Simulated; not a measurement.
Task: The mean radii <r> (bohr) of the occupied orbitals of an atom or ion are listed with their occupations. Calculated with a radial shooting solver on a logarithmic mesh with Libxc functionals: non-relativistic Kohn-Sham, exchange-only B88, spin-polarised, spherical densities, point nucleus.

orbital  occ.      <r>
1s up       1  0.01361
1s down     1  0.01361
2s down     1  0.05655
2s up       1  0.05655
2p down     3  0.04759
2p up       3  0.04759
3s up       1   0.1388
3s down     1   0.1388
3p up       3   0.1311
3p down     3   0.1311
3d down     5   0.1127
3d up       5   0.1127
4s up       1   0.2869
4s down     1   0.2869
4p up       3   0.2838
4p down     3   0.2838
4d up       5   0.2749
4d down     5   0.2749
4f up       7   0.2534
4f down     7   0.2534
5s up       1   0.5619
5s down     1   0.5619
5p up       3   0.5754
5p down     3   0.5754
5d up       5   0.6081
5d down     5   0.6081
5f up       7   0.6986
5f down     7   0.6986
6s down     1    1.191
6s up       1    1.192
6p down     3    1.300
6p up       3    1.302
6d up       5    1.805
6d down     5    1.774
7s up       1    3.764

Name the element and its charge. Open shells, if any, are filled with parallel spins first.

Result: Z = 111, roentgenium, charge 0: Rg in [Rn] 5f14 6d10 7s1. The 1s radius gives Z: for a bare nucleus <r> = 1.5/Z, 0.01351 bohr for Z = 111, and screening makes it slightly larger (0.01361 here). The occupations add up to 111, and the charge is Z minus that.

Timing: the run behind this took 0.25 s (wall time) on one thread (processor not recorded).
